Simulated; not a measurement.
Reaction (redistribution): `C[O][Ga]([NH2])[F]` + `[CH3][Sn]([CH3])([F])[Cl]` → `C[O][Ga]([NH2])[Cl]` + `[CH3][Sn]([CH3])([F])[F]`

Program: an electronic-structure code. Geometries: PBE0-D4/def2-TZVP. ΔE: electronic, gas phase. CCSD(T)/CBS adds triple-zeta CCSD(T) − MP2 to the extrapolated MP2 energy (def2 sets, frozen cores). Functionals use def2-TZVPP. B3LYP here is the variant with VWN-RPA as its local correlation; programs differ in this. def2 core potentials past Kr. For Ga, Sn outer-core shells are correlated without core-valence functions, which leaves a few kJ/mol of doubt a bond. Scalar relativity is left out up to krypton. One conformer a species, not always the lowest.

| level | ΔE (kcal/mol) | difference from CCSD(T)/CBS |
| --- | --- | --- |
| PBE-D4 | -1.4 | -0.2 |
| r2SCAN-D4 | -1.2 | 0.0 |
| PBE0-D4 | -1.0 | 0.2 |
| B3LYP-D4 | -1.0 | 0.2 |
| ωB97X-V | -1.0 | 0.2 |
| ωB97M-V | -1.0 | 0.2 |
| B2PLYP | -0.6 | 0.6 |
| PBE | -1.3 | -0.1 |
| r2SCAN | -1.2 | 0.0 |
| HF/def2-TZVPP | -0.2 | 1.0 |
| MP2/def2-TZVPP | 0.2 | 1.4 |
| HF/def2-QZVPP | -0.1 | 1.1 |
| MP2/def2-QZVPP | -0.2 | 1.0 |
| HF/CBS(def2) | -0.1 | 1.1 |
| MP2/CBS(def2) | -0.6 | 0.6 |
| CCSD/CBS(def2) | -1.0 | 0.2 |
| CCSD(T)/CBS | -1.2 | 0 |

Largest T1 diagnostic among the species: 0.013.

CCSD(T)/CBS has its own doubt, a few kJ/mol and more with outer-core shells, so smaller differences from it don't rank the levels.

Wall-clock times of runs on species here (10 to 11 atoms): PBE-D4/def2-TZVPP single point (4 runs), 2.4 to 4.8 s each on 2 to 4 threads; B97M-V/def2-TZVPP single point, 7 s on 4 threads; wB97X-V/def2-TZVPP single point (4 runs), 7 to 16 s each on 2 to 4 threads; PBE0-D4/def2-TZVP vibrational analysis, 2.6 min on 4 threads. The processor was AMD EPYC 7R13 (where recorded). Some hosts were shared, so the times are rough. The program was a development build.
